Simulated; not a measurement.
Trial structure: H9NSi3 (intended: SMILES N[SiH2][SiH2][SiH3]), positions of N1 and Si4 exchanged.

```xyz
13

N     -2.3923    -0.4768    -0.2265
Si     1.0770     0.5737    -0.4918
Si    -0.3490    -0.7187     0.6384
Si     2.7183     0.3924     0.1956
H      3.3386     1.0459    -0.3323
H      2.6741     0.7461     1.1773
H      0.6506     1.9770    -0.3869
H      1.0874     0.1670    -1.9047
H      0.0692    -2.1239     0.5286
H     -0.3616    -0.3146     2.0520
H     -3.3404    -1.3242     0.5117
H     -2.8011     0.9315    -0.1198
H     -2.3709    -0.8754    -1.6416
```
Charge 0, spin multiplicity 1.

Task: Describe the outcome of relaxing it with PBE0/def2-TZVP, restricted.

Result: After 27 energy evaluations the energy has fallen by 414.6 kcal/mol and it ends as a complex of H6Si3 + H3N (closest contact N1···H10 3.0 Å), SMILES N.[SiH2]1[SiH2][SiH2]1. Against the start: Newly counted as bonds: N1–H11 (1.47 → 1.01 Å), N1–H12 (1.47 → 1.01 Å), N1–H13 (1.47 → 1.01 Å), Si3–Si4 (3.29 → 2.35 Å). The end point (Cs): minimum of the loosely bound pieces.

Final geometry:
```xyz
13

N     -2.5949    -0.7766    -0.0630
Si     0.9161     1.1306    -0.9644
Si     0.3072    -0.4498     0.6274
Si     2.5170     0.3395     0.5399
H      3.6096    -0.4999    -0.0176
H      3.0198     1.3036     1.5534
H      0.3862     2.5121    -0.8223
H      0.9698     0.7035    -2.3870
H      0.1498    -1.8692     0.2357
H     -0.4392    -0.0309     1.8358
H     -3.1507    -1.4093     0.5000
H     -3.0315     0.1360    -0.0138
H     -2.6594    -1.0897    -1.0240
```

Another start of this set ends 37.6 kcal/mol lower at this level (the intended structure, SMILES N[SiH2][SiH2][SiH3]; C1). Distances between the pieces and their soft modes are only loosely converged. Bonds are judged by distance (1.2 times the sum of covalent radii, 1.32 for bridging hydrogen, 1.5 where pieces are held stiffly; atoms across a flat four-ring of two O, N, S or halogen bridges, and doubly bridged s-block atoms, are not joined).
